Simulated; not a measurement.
Nudged elastic band run: C$_{3}$H$_{11}$NSSi

Input file:

```yaml
crystal:
  periodic: [false, false, false]
  atoms:
    - { symbol: C, position_ang: [0.836288, -1.991139, -0.821735] }
    - { symbol: C, position_ang: [1.231264, -0.508247, -0.78147] }
    - { symbol: C, position_ang: [0.550853, 0.26988, 0.357228] }
    - { symbol: S, position_ang: [1.306173, 1.955351, 0.605476] }
    - { symbol: Si, position_ang: [-1.331269, 0.517046, 0.228333] }
    - { symbol: "N", position_ang: [-1.888466, 1.254443, 1.692254] }
    - { symbol: H, position_ang: [1.373369, -2.510455, -1.623066] }
    - { symbol: H, position_ang: [-0.236098, -2.126925, -0.997485] }
    - { symbol: H, position_ang: [1.083723, -2.490519, 0.122943] }
    - { symbol: H, position_ang: [2.319261, -0.423364, -0.665891] }
    - { symbol: H, position_ang: [0.98895, -0.035143, -1.743511] }
    - { symbol: H, position_ang: [0.757038, -0.22629, 1.314481] }
    - { symbol: H, position_ang: [0.979817, 2.453558, -0.608457] }
    - { symbol: H, position_ang: [-1.54308, 1.281329, -1.043968] }
    - { symbol: H, position_ang: [-2.081546, -0.764205, 0.106344] }
    - { symbol: H, position_ang: [-1.494607, 2.146972, 1.967197] }
    - { symbol: H, position_ang: [-2.870869, 1.197307, 1.931428] }
basis:
  gaussian: { orbitals: "6-31G*" }
hamiltonian:
  xc: b3lyp
neb:
  order_check: false
  images: 9
  f_tol: 0.03
  max_iterations: 27
  final_atoms:
    - { symbol: C, position_ang: [0.34141976, -1.64625852, -1.25155473] }
    - { symbol: C, position_ang: [1.13539555, -0.43367568, -0.75395884] }
    - { symbol: C, position_ang: [0.53147267, 0.27245734, 0.44503042] }
    - { symbol: S, position_ang: [1.43276625, 1.53263598, 1.09786927] }
    - { symbol: Si, position_ang: [-1.16201183, 0.15574433, 1.14347211] }
    - { symbol: "N", position_ang: [-2.33195627, 1.22052574, 0.38066008] }
    - { symbol: H, position_ang: [0.84623374, -2.109176, -2.10706379] }
    - { symbol: H, position_ang: [-0.66694173, -1.36226787, -1.57585747] }
    - { symbol: H, position_ang: [0.23654831, -2.40191405, -0.4667418] }
    - { symbol: H, position_ang: [2.15916345, -0.76889242, -0.50480268] }
    - { symbol: H, position_ang: [1.26457577, 0.27059373, -1.59714449] }
    - { symbol: H, position_ang: [2.73949365, 1.09020183, 1.221937] }
    - { symbol: H, position_ang: [1.87100088, 2.44332068, 0.12409892] }
    - { symbol: H, position_ang: [-1.56252409, -1.28630931, 1.10932511] }
    - { symbol: H, position_ang: [-1.15045166, 0.59430627, 2.56782022] }
    - { symbol: H, position_ang: [-2.4623435, 1.13206525, -0.62257104] }
    - { symbol: H, position_ang: [-3.24103996, 1.2962417, 0.82958271] }
  initial_path:
    images:
      - { positions_ang: [[0.836288, -1.991139, -0.821735], [1.231264, -0.508247, -0.78147], [0.550853, 0.26988, 0.357228], [1.306173, 1.955351, 0.605476], [-1.331269, 0.517046, 0.228333], [-1.888466, 1.254443, 1.692254], [1.373369, -2.510455, -1.623066], [-0.236098, -2.126925, -0.997485], [1.083723, -2.490519, 0.122943], [2.319261, -0.423364, -0.665891], [0.98895, -0.035143, -1.743511], [0.757038, -0.22629, 1.314481], [0.979817, 2.453558, -0.608457], [-1.54308, 1.281329, -1.043968], [-2.081546, -0.764205, 0.106344], [-1.494607, 2.146972, 1.967197], [-2.870869, 1.197307, 1.931428]] }
      - { positions_ang: [[0.84021815, -2.00858629, -0.83938129], [1.21647601, -0.51756927, -0.78514568], [0.53312008, 0.24248719, 0.36453515], [1.31905873, 1.92111575, 0.616418], [-1.33619514, 0.49945212, 0.23881129], [-1.9110252, 1.23445046, 1.69534961], [1.37882216, -2.50478161, -1.64619694], [-0.23192576, -2.13436151, -1.02529061], [1.07967882, -2.5037767, 0.1062682], [2.30642707, -0.43689401, -0.66864512], [0.96804625, -0.03741498, -1.73789113], [0.87990484, -0.07817937, 1.39743851], [0.97665928, 2.42562305, -0.59932443], [-1.57367098, 1.30430471, -0.99044933], [-2.08755061, -0.77768127, 0.09955599], [-1.49095751, 2.12214615, 1.96201296], [-2.88628516, 1.2492646, 1.85203582]] }
      - { positions_ang: [[0.84414829, -2.02603358, -0.85702757], [1.20168801, -0.52689154, -0.78882135], [0.51538715, 0.21509438, 0.37184229], [1.33194446, 1.88688049, 0.62735999], [-1.34112129, 0.48185825, 0.24928957], [-1.93358441, 1.21445791, 1.69844523], [1.38427531, -2.49910822, -1.66932789], [-0.22775353, -2.14179803, -1.05309623], [1.07563464, -2.5170344, 0.08959341], [2.29359314, -0.45042402, -0.67139924], [0.94714249, -0.03968697, -1.73227126], [1.00277168, 0.06993127, 1.48039601], [0.97350155, 2.39768809, -0.59019185], [-1.60426197, 1.32728042, -0.93693065], [-2.09355523, -0.79115755, 0.09276798], [-1.48730801, 2.0973203, 1.95682892], [-2.90170131, 1.3012222, 1.77264364]] }
      - { positions_ang: [[0.84807844, -2.04348087, -0.87467386], [1.18690002, -0.5362138, -0.79249703], [0.49765423, 0.18770156, 0.37914944], [1.34483019, 1.85264524, 0.63830199], [-1.34604743, 0.46426437, 0.25976786], [-1.95614361, 1.19446537, 1.70154084], [1.38972847, -2.49343483, -1.69245883], [-0.22358129, -2.14923454, -1.08090184], [1.07159046, -2.53029211, 0.07291861], [2.28075921, -0.46395403, -0.67415336], [0.92623874, -0.04195895, -1.72665139], [1.12563852, 0.2180419, 1.56335352], [0.97034383, 2.36975314, -0.58105928], [-1.63485295, 1.35025613, -0.88341198], [-2.09955984, -0.80463382, 0.08597997], [-1.48365852, 2.07249445, 1.95164489], [-2.91711747, 1.3531798, 1.69325146]] }
      - { positions_ang: [[0.85200859, -2.06092816, -0.89232015], [1.17211202, -0.54553607, -0.79617271], [0.4799213, 0.16030875, 0.38645659], [1.35771592, 1.81840999, 0.64924399], [-1.35097358, 0.44667049, 0.27024614], [-1.97870281, 1.17447282, 1.70463646], [1.39518162, -2.48776144, -1.71558977], [-0.21940906, -2.15667105, -1.10870746], [1.06754628, -2.54354981, 0.05624381], [2.26792528, -0.47748405, -0.67690749], [0.90533499, -0.04423094, -1.72103152], [1.24850536, 0.36615254, 1.64631103], [0.96718611, 2.34181818, -0.5719267], [-1.66544393, 1.37323184, -0.8298933], [-2.10556446, -0.81811009, 0.07919196], [-1.48000902, 2.0476686, 1.94646085], [-2.93253362, 1.4051374, 1.61385928]] }
      - { positions_ang: [[0.85593873, -2.07837545, -0.90996644], [1.15732403, -0.55485834, -0.79984838], [0.46218838, 0.13291594, 0.39376374], [1.37060165, 1.78417473, 0.66018598], [-1.35589972, 0.42907662, 0.28072443], [-2.00126202, 1.15448028, 1.70773207], [1.40063478, -2.48208805, -1.73872072], [-0.21523682, -2.16410756, -1.13651307], [1.0635021, -2.55680751, 0.03956902], [2.25509136, -0.49101406, -0.67966161], [0.88443124, -0.04650292, -1.71541165], [1.37137221, 0.51426317, 1.72926853], [0.96402839, 2.31388323, -0.56279413], [-1.69603492, 1.39620756, -0.77637463], [-2.11156907, -0.83158637, 0.07240394], [-1.47635953, 2.02284274, 1.94127681], [-2.94794978, 1.457095, 1.5344671]] }
      - { positions_ang: [[0.75303494, -1.99195206, -0.97828409], [1.15293833, -0.53062181, -0.79067048], [0.47604524, 0.16082422, 0.40401707], [1.38303457, 1.73386698, 0.74772264], [-1.31712214, 0.37441016, 0.45327396], [-2.06740087, 1.16768937, 1.44231768], [1.28975457, -2.40750564, -1.81238933], [-0.3055778, -2.00373963, -1.22438195], [0.89811135, -2.52582882, -0.06169315], [2.23590578, -0.54658973, -0.64468982], [0.96046014, 0.01691641, -1.69175822], [1.64499649, 0.6294509, 1.62780223], [1.14542288, 2.33977072, -0.42541552], [-1.66933275, 0.85970418, -0.39923468], [-1.91934559, -0.54640784, 0.5714872], [-1.67355632, 1.84468724, 1.42850724], [-3.00656781, 1.42492434, 1.39349022]] }
      - { positions_ang: [[0.65013114, -1.90552868, -1.04660175], [1.14855264, -0.50638527, -0.78149257], [0.48990209, 0.1887325, 0.41427041], [1.39546749, 1.68355923, 0.8352593], [-1.27834456, 0.3197437, 0.6258235], [-2.13353972, 1.18089846, 1.17690328], [1.17887437, -2.33292323, -1.88605795], [-0.39591879, -1.84337169, -1.31225083], [0.73272059, -2.49485013, -0.16295531], [2.21672019, -0.6021654, -0.60971804], [1.03648905, 0.08033574, -1.66810478], [1.91862078, 0.74463863, 1.52633592], [1.32681738, 2.36565821, -0.28803691], [-1.64263058, 0.32320081, -0.02209473], [-1.72712211, -0.26122931, 1.07057045], [-1.87075312, 1.66653175, 0.91573767], [-3.06518585, 1.39275368, 1.25251334]] }
      - { positions_ang: [[0.54722735, -1.81910529, -1.11491941], [1.14416694, -0.48214874, -0.77231466], [0.50375895, 0.21664078, 0.42452375], [1.40790041, 1.63325148, 0.92279596], [-1.23956698, 0.26507724, 0.79837304], [-2.19967857, 1.19410756, 0.91148888], [1.06799416, -2.25834082, -1.95972656], [-0.48625977, -1.68300375, -1.40011971], [0.56732983, -2.46387143, -0.26421747], [2.19753461, -0.65774108, -0.57474625], [1.11251796, 0.14375507, -1.64445135], [2.19224507, 0.85982636, 1.42486961], [1.50821188, 2.3915457, -0.1506583], [-1.61592842, -0.21330256, 0.35504521], [-1.53489863, 0.02394922, 1.56965371], [-2.06794991, 1.48837625, 0.4029681], [-3.12380389, 1.36058302, 1.11153646]] }
      - { positions_ang: [[0.44432355, -1.73268191, -1.18323707], [1.13978125, -0.45791221, -0.76313675], [0.51761581, 0.24454906, 0.43477708], [1.42033333, 1.58294373, 1.01033262], [-1.20078941, 0.21041078, 0.97092257], [-2.26581742, 1.20731665, 0.64607448], [0.95711395, -2.18375841, -2.03339518], [-0.57660075, -1.52263581, -1.48798859], [0.40193907, -2.43289274, -0.36547964], [2.17834903, -0.71331675, -0.53977447], [1.18854686, 0.2071744, -1.62079792], [2.46586936, 0.9750141, 1.32340331], [1.68960638, 2.41743319, -0.01327969], [-1.58922625, -0.74980594, 0.73218516], [-1.34267514, 0.30912775, 2.06873696], [-2.2651467, 1.31022075, -0.10980147], [-3.18242192, 1.32841236, 0.97055959]] }
      - { positions_ang: [[0.34141976, -1.64625852, -1.25155473], [1.13539555, -0.43367568, -0.75395884], [0.53147267, 0.27245734, 0.44503042], [1.43276625, 1.53263598, 1.09786927], [-1.16201183, 0.15574433, 1.14347211], [-2.33195627, 1.22052574, 0.38066008], [0.84623374, -2.109176, -2.10706379], [-0.66694173, -1.36226787, -1.57585747], [0.23654831, -2.40191405, -0.4667418], [2.15916345, -0.76889242, -0.50480268], [1.26457577, 0.27059373, -1.59714449], [2.73949365, 1.09020183, 1.221937], [1.87100088, 2.44332068, 0.12409892], [-1.56252409, -1.28630931, 1.10932511], [-1.15045166, 0.59430627, 2.56782022], [-2.4623435, 1.13206525, -0.62257104], [-3.24103996, 1.2962417, 0.82958271]] }
```

Launched with:

```bash
$ dft run input.yaml --threads 2 --pin off --max-ram 3072MiB --backend cpu --events-out ev --progress --plain --runs-dir out
```

Output, in part (warnings, iteration lines):

```
NEB end point (image 0): max|allowed force component| = 7.181e-3 eV/Å (the criterion of neb.relax_end_points is 1.000e-2)
NEB end point (image 10): max|allowed force component| = 1.447e-2 eV/Å (the criterion of neb.relax_end_points is 1.000e-2)
NEB iter   1: max|band force component| = 8.651e1 eV/Å  barrier→ = 54.4602 eV  barrier← = 51.7464 eV  Δτ_max = 0.2000 Å  (314 SCF iters)
NEB iter   2: max|band force component| = 3.869e1 eV/Å  barrier→ = 24.5810 eV  barrier← = 21.8672 eV  Δτ_max = 0.2000 Å  (279 SCF iters)
NEB iter   3: max|band force component| = 1.666e1 eV/Å  barrier→ = 13.9381 eV  barrier← = 11.2243 eV  Δτ_max = 0.2000 Å  (273 SCF iters)
NEB iter   4: max|band force component| = 7.643e0 eV/Å  barrier→ = 7.9966 eV  barrier← = 5.2828 eV  Δτ_max = 0.2000 Å  (262 SCF iters)
NEB iter   5: max|band force component| = 3.437e0 eV/Å  barrier→ = 5.7450 eV  barrier← = 3.0312 eV  Δτ_max = 0.2000 Å  (257 SCF iters)
NEB iter   6: max|band force component| = 2.541e0 eV/Å  barrier→ = 4.6352 eV  barrier← = 1.9214 eV  Δτ_max = 0.1995 Å  (257 SCF iters)
NEB iter   7: max|band force component| = 2.543e0 eV/Å  barrier→ = 4.1954 eV  barrier← = 1.4816 eV  Δτ_max = 0.2000 Å  (258 SCF iters)
NEB iter   8: max|band force component| = 2.569e0 eV/Å  barrier→ = 3.8450 eV  barrier← = 1.1312 eV  Δτ_max = 0.2000 Å  (256 SCF iters)
NEB iter   9: max|band force component| = 2.385e0 eV/Å  barrier→ = 2.9531 eV  barrier← = 0.2393 eV  Δτ_max = 0.2000 Å  (255 SCF iters)
NEB iter  10: max|band force component| = 2.267e0 eV/Å  barrier→ = 3.5813 eV  barrier← = 0.8675 eV  Δτ_max = 0.2000 Å  (257 SCF iters)
NEB iter  11: max|band force component| = 1.769e0 eV/Å  barrier→ = 4.0925 eV  barrier← = 1.3787 eV  Δτ_max = 0.2000 Å  (258 SCF iters)
NEB iter  12: max|band force component| = 1.082e0 eV/Å  barrier→ = 4.4203 eV  barrier← = 1.7065 eV  Δτ_max = 0.2000 Å  (255 SCF iters)
NEB iter  13: max|band force component| = 3.827e0 eV/Å  barrier→ = 4.4513 eV  barrier← = 1.7375 eV  Δτ_max = 0.1010 Å  (259 SCF iters)
NEB iter  14: max|band force component| = 1.928e0 eV/Å  barrier→ = 4.1002 eV  barrier← = 1.3864 eV  Δτ_max = 0.2000 Å  (263 SCF iters)
NEB iter  15: max|band force component| = 2.129e0 eV/Å  barrier→ = 3.6527 eV  barrier← = 0.9389 eV  Δτ_max = 0.1006 Å  (262 SCF iters)
NEB iter  16: max|band force component| = 1.552e0 eV/Å  barrier→ = 3.3389 eV  barrier← = 0.6251 eV  Δτ_max = 0.1006 Å  (253 SCF iters)
NEB iter  17: max|band force component| = 8.595e-1 eV/Å  barrier→ = 3.1893 eV  barrier← = 0.4755 eV  Δτ_max = 0.2000 Å  (257 SCF iters)
NEB iter  18: max|band force component| = 9.127e-1 eV/Å  barrier→ = 3.5135 eV  barrier← = 0.7997 eV  Δτ_max = 0.2000 Å  (257 SCF iters)
NEB iter  19: max|band force component| = 9.622e-1 eV/Å  barrier→ = 3.9189 eV  barrier← = 1.2051 eV  Δτ_max = 0.2000 Å  (257 SCF iters)
NEB iter  20: max|band force component| = 1.259e0 eV/Å  barrier→ = 4.1753 eV  barrier← = 1.4615 eV  Δτ_max = 0.2000 Å  (254 SCF iters)
NEB iter  21: max|band force component| = 1.506e0 eV/Å  barrier→ = 4.3959 eV  barrier← = 1.6821 eV  Δτ_max = 0.2000 Å  (258 SCF iters)
NEB iter  22: max|band force component| = 1.454e0 eV/Å  barrier→ = 4.7058 eV  barrier← = 1.9920 eV  Δτ_max = 0.2000 Å  (255 SCF iters)
NEB iter  23: max|band force component| = 1.170e0 eV/Å  barrier→ = 4.9425 eV  barrier← = 2.2287 eV  Δτ_max = 0.2000 Å  (258 SCF iters)
NEB iter  24: max|band force component| = 1.679e0 eV/Å  barrier→ = 6.0214 eV  barrier← = 3.3076 eV  Δτ_max = 0.1004 Å  (266 SCF iters)
NEB iter  25: max|band force component| = 2.698e0 eV/Å  barrier→ = 6.1896 eV  barrier← = 3.4758 eV  Δτ_max = 0.0502 Å  (264 SCF iters)
NEB iter  26: max|band force component| = 2.823e0 eV/Å  barrier→ = 5.8789 eV  barrier← = 3.1651 eV  Δτ_max = 0.1006 Å  (255 SCF iters)
NEB iter  27: max|band force component| = 2.389e0 eV/Å  barrier→ = 5.1869 eV  barrier← = 2.4731 eV  Δτ_max = 0.2000 Å  (250 SCF iters)
Error: NEB band did not converge after 27 iterations: max|band force component| = 2.39e0 eV/Å (threshold 3.0e-2); raise `neb.max_iterations` in a new run, which can start from the last band evaluated (`neb.initial_path`, with `crystal.atoms` and `neb.final_atoms` set to its first and last images), …
```

The run ended unconverged. The band didn't meet its force threshold, so its energies are provisional: the largest band force was still 2.39 eV/Å, and over the last iterations the top moved between 5.19 and 6.19 eV. Neighbouring images lie up to 2.0 Å apart, so the band is torn or far too coarse. The orbitals stay closed-shell, which can raise the energy where a bond breaks towards radicals; this wasn't checked here.

Final band (atoms are numbered from 1 in the order of the input):

```
image  path coordinate (Å)  energy (eV)  C3–H12 (Å)  S4–H12 (Å)
    0                 0.00         0.00        1.10        2.36
    1                 2.02         0.11        1.10        2.35
    2                 4.03         0.06        1.10        2.35
    3                 6.05         0.03        1.10        2.36
    4                 8.07         0.08        1.10        2.37
    5                10.09         0.07        1.10        2.37
    6                12.10         0.20        1.10        2.47
    7                14.07         5.19        1.70        1.42
    8                15.55         2.82        2.52        1.39
    9                17.04         2.75        2.47        1.38
   10                18.53         2.71        2.48        1.39
```

Run time: 21 min on 2 threads of Intel(R) Xeon(R) Platinum 8488C (Sapphire Rapids), with other jobs on the host, peak memory 0.36 GiB.
